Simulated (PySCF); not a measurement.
A side-by-side comparison of computed properties.

First species: C8H8F2.
SMILES: `FC(F)[C@H]1[C@H]2C=C[C@@H]1C=C2`

Second species: C₄H₁₆BP₂ (charge +1).
SMILES: `[PH+](C)([BH2-][PH+](C)C)C`

Levels: PBE0/def2-SVPD for HOMO energy, LUMO energy, HOMO–LUMO gap and static isotropic polarisability; TDDFT PBE0/def2-SVPD for lowest singlet excitation. Geometries: PBE0-D3(BJ)/def2-SVP. Each species is one conformer at its optimised geometry, gas phase, non-relativistic unless stated. Electronic properties by PySCF.

Dipoles, sizes and rotational constants follow the conformer. The torsions of the flexible species, by atom-mapped SMILES:
- `[CH3:1][PH+:2]([CH3:3])[BH2-:4][PH+:5]([CH3:6])[CH3:7]`: C1–P2–B4–P5 -177°, P2–B4–P5–C6 -176°

The conformers of `FC(F)[C@H]1[C@H]2C=C[C@@H]1C=C2` aren't listed.

```tsv
property	column X	column Y
HOMO energy	-6.93 eV	-12.74 eV
LUMO energy	-0.82 eV	-3.68 eV
HOMO–LUMO gap	6.11 eV	9.06 eV
lowest singlet excitation	4.97 eV	7.80 eV
static isotropic polarisability	84.0 au	109.6 au
```

Problem. Which column belongs to which species?

Solution. Column X is the first species and column Y the second. The first has 18 atoms and 74 electrons, the second 23 and 74; their charges are 0 and +1, their HOMO energies -6.93 eV and -12.74 eV.

Problem. How does each property change from the first species to the second?

Solution. HOMO energy -5.81 eV; LUMO energy -2.86 eV; HOMO–LUMO gap +2.95 eV; lowest singlet excitation +2.83 eV; static isotropic polarisability +25.6 au.

On the first: No computed singlet falls in the visible range (750 to 380 nm, 1.65 to 3.26 eV); S1 lies 1.71 eV above its blue end. S1 lies 1.14 eV below the HOMO–LUMO gap; its leading configuration is HOMO→LUMO, weight 0.98.

On the second: The principal polarisabilities are 96.1, 102.5 and 130.2 au; their mean is the isotropic value. The polarisability is 16.24 Å³ as a volume (1 au = 0.148185 Å³), or 1.48 au for each of the 74 electrons.

Time and hardware: of two timed runs behind this (TDDFT PBE0/def2-SVPD; inputs of 18 to 23 atoms), the shorter took 75 s of wall time and the longer 4.1 min, on one thread of AMD EPYC 9R45 or Arm Neoverse V1. The hosts were shared with other jobs.
